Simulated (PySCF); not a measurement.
F4Ti, charge -1, doublet, geometry from GFN2-xTB (such geometries of metal compounds can be far from the true shape) (the multiplicity is a formal guess); HF/def2-SVP (PySCF).

A correct input:

Input for PySCF:
```python
from pyscf import gto, scf

mol = gto.Mole()
mol.atom = '''
Ti
F  1 1.797392
F  1 1.797392 2 99.877133
F  1 1.797392 2 99.877133 3 -135.004363
F  1 1.797392 4 99.877133 2 135.004363
'''
mol.basis = 'def2-svp'
mol.charge = -1
mol.spin = 1
mol.verbose = 4
mol.build()

mf = scf.UHF(mol)
mf.kernel()
mf.analyze()
```

It converges to -1246.07509 Eh.

Edit:
```diff
 mf = scf.UHF(mol)
+mf.max_cycles = 200
+mf.conv_tol = 1e-2
 mf.kernel()
```

**Question.** What happens when this is run?

**Answer.** mf.max_cycles is no attribute (max_cycle is), and conv_tol is loose. The run ends without an error and gives nearly the same energy, 34.4 µEh from the correct input's -1246.07509 Eh.

Edit:
```diff
 F  1 1.797392 2 99.877133
-F  1 1.797392 2 99.877133 3 -135.004363
+F  1 1.797392 2 1.743185 3 -135.004363
 F  1 1.797392 4 99.877133 2 135.004363
```

**Question.** What happens when this is run?

**Answer.** The angle in row 4 of the Z-matrix is in radians. The run ends without an error, but with the wrong result: -652.69181 Eh against -1246.07509 Eh for the correct input (593.38 Eh). Signs: nuclear repulsion 1091.20 Eh in place of 321.69 Eh; <S^2> 1.64 in place of 0.75.

Edit:
```diff
 mol.basis = 'def2-svp'
-mol.charge = -1
+mol.charge = 0
 mol.spin = 1
```

**Question.** What does the program do after this edit?

**Answer.** The charge was typed as 0. The program stops before any SCF cycle: `RuntimeError: Electron number 58 and spin 1 are not consistent`.

Edit:
```diff
 '''
-mol.basis = 'def2-svp'
+mol.basis = '6-311g**'
 mol.charge = -1
```

**Question.** Predict the outcome of the edited job.

**Answer.** 6-311G** has no functions for one of the elements. The program stops before any SCF cycle: `pyscf.lib.exceptions.BasisNotFoundError: Basis set not found for Ti in 6-311g**`.
